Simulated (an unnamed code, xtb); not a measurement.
# C3H8SeSi2: which of two isomers lies lower

We compare a, `C#C[SiH2][Se][SiH2]C`, a singlet, with b, `CC#C[SiH2][Se][SiH3]`, a singlet. Both are isolated molecules in the gas phase, relaxed with B3LYP-D3(BJ)/def2-SVP; the shapes shown needn't be the lowest conformers.

a (Å):

| atom | x (Å) | y (Å) | z (Å) |
| --- | --- | --- | --- |
| C | -0.1547 | -2.0969 | -1.5634 |
| C | 0.4121 | -1.7996 | -0.5275 |
| C | -0.0473 | 1.9329 | -0.3689 |
| Se | -0.2985 | -0.1931 | 2.3853 |
| Si | 1.2093 | -1.2775 | 1.0400 |
| Si | -1.3063 | 1.0709 | 0.7289 |
| H | -0.6539 | -2.3666 | -2.4765 |
| H | 1.6849 | -2.4644 | 1.7971 |
| H | 2.3645 | -0.4048 | 0.6960 |
| H | -2.1234 | 2.0554 | 1.4933 |
| H | -2.2126 | 0.2132 | -0.0829 |
| H | 0.5295 | 1.1998 | -0.9532 |
| H | 0.6519 | 2.5320 | 0.2340 |
| H | -0.5630 | 2.6020 | -1.0775 |

b (Å):

| atom | x (Å) | y (Å) | z (Å) |
| --- | --- | --- | --- |
| C | 2.2441 | 1.0590 | -1.8474 |
| C | 1.8869 | 0.4207 | -0.5900 |
| C | 1.5858 | -0.1150 | 0.4638 |
| Se | -1.2782 | -0.6889 | 2.1794 |
| Si | 1.0178 | -0.8391 | 2.0364 |
| Si | -1.4123 | 1.4523 | 1.3443 |
| H | 3.2019 | 1.5980 | -1.7622 |
| H | 1.4720 | 1.7853 | -2.1503 |
| H | 2.3429 | 0.3150 | -2.6547 |
| H | 1.6563 | -0.1119 | 3.1674 |
| H | 1.3453 | -2.2871 | 2.1211 |
| H | -2.7748 | 1.9375 | 1.6984 |
| H | -1.2449 | 1.4808 | -0.1342 |
| H | -0.3824 | 2.3265 | 1.9723 |

**Question.** Estimate which is lower in electronic energy at CCSD(T)/def2-SVP + ΔMP2/def2-TZVPP, and by roughly how much.

**Answer.** The CCSD(T)/def2-SVP + ΔMP2/def2-TZVPP calculation puts structure a lower, by 0.180 eV.

The same difference at several levels:

```tsv
level	geometry	E(b) − E(a) (eV)	departure from the last row (eV)	job, with rough time for the two
B3LYP-D3(BJ)/def2-SVP	B3LYP-D3(BJ)/def2-SVP	+0.056	−0.124	optimisation, 1.9 min
HF/def2-SVP	B3LYP-D3(BJ)/def2-SVP	−0.003	−0.183	part of the CCSD(T) run
MP2/def2-SVP	B3LYP-D3(BJ)/def2-SVP	+0.085	−0.095	part of the CCSD(T) run
CCSD(T)/def2-SVP	B3LYP-D3(BJ)/def2-SVP	+0.065	−0.115	single point
CCSD(T)/def2-SVP + ΔMP2/def2-TZVPP	B3LYP-D3(BJ)/def2-SVP	+0.180		single point, 94 s
```

As drawn, b has 1 C–C, 1 Si–H in place of 1 C–Si, 1 C–H.

HF/def2-SVP finds them nearly level. The largest departure from CCSD(T)/def2-SVP + ΔMP2/def2-TZVPP is that of HF/def2-SVP, 0.183 eV. A small imaginary or near-zero mode remains, so no thermal terms are given. Levels run at GFN2-xTB geometries aren't shown. The last row adds to CCSD(T) the change of the MP2 difference between the two basis sets, here +0.115 eV.

The correlated steps freeze 22 core orbitals; the filled d shell of Se is correlated, in a basis made for valence electrons. Programs: unnamed code, xtb 6.7.1; the last row on 4 threads of Arm Neoverse V1 on a shared host.

Wall-clock times with 14 atoms in the input: unnamed code (10 runs), 0.26 to 80 s each. They ran on 4 threads of Arm Neoverse V1. The times give a sense of scale. The machines were shared, and the unnamed code was a development build.
